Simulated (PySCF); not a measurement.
FGeH₃O, SMILES [OH][GeH2][F]. Atoms are numbered in the order given.

```xyz
6

Ge    -0.2240    -0.2538     0.0284
O      1.4602    -0.3833    -0.5050
F     -0.5650     1.4407     0.3029
H     -1.0773    -0.7175    -1.1494
H     -0.4547    -0.9309     1.3867
H      2.1021    -0.1318     0.1671
```

The structure is a stationary point at B3LYP-D3(BJ)/def2-TZVP. One conformer was computed; it need not be the lowest.

Calculation: PySCF with B3LYP/def2-TZVPD.

Mulliken values depend strongly on the basis, most of all with diffuse functions as here. ESP charges are fitted to the potential on shells at 1.4 to 2.0 van der Waals radii. Atomic charges (e):

```csv
atom,ESP fit,Mulliken,meta-Löwdin,IAO
Ge1,0.68,0.71,?,1.16
O2,-0.64,-0.52,-0.73,-0.76
F3,-0.34,-0.39,?,-0.54
H4,-0.02,-0.04,?,-0.10
H5,-0.08,-0.05,?,-0.12
H6,0.40,0.29,0.34,0.37
```

**Question.** Some entries are withheld; supply them. (The exact figures need the calculation; the answer reports its results.)

**Answer.** 
- Ge1, meta-Löwdin: 1.07
- F3, meta-Löwdin: -0.53
- H4, meta-Löwdin: -0.07
- H5, meta-Löwdin: -0.09
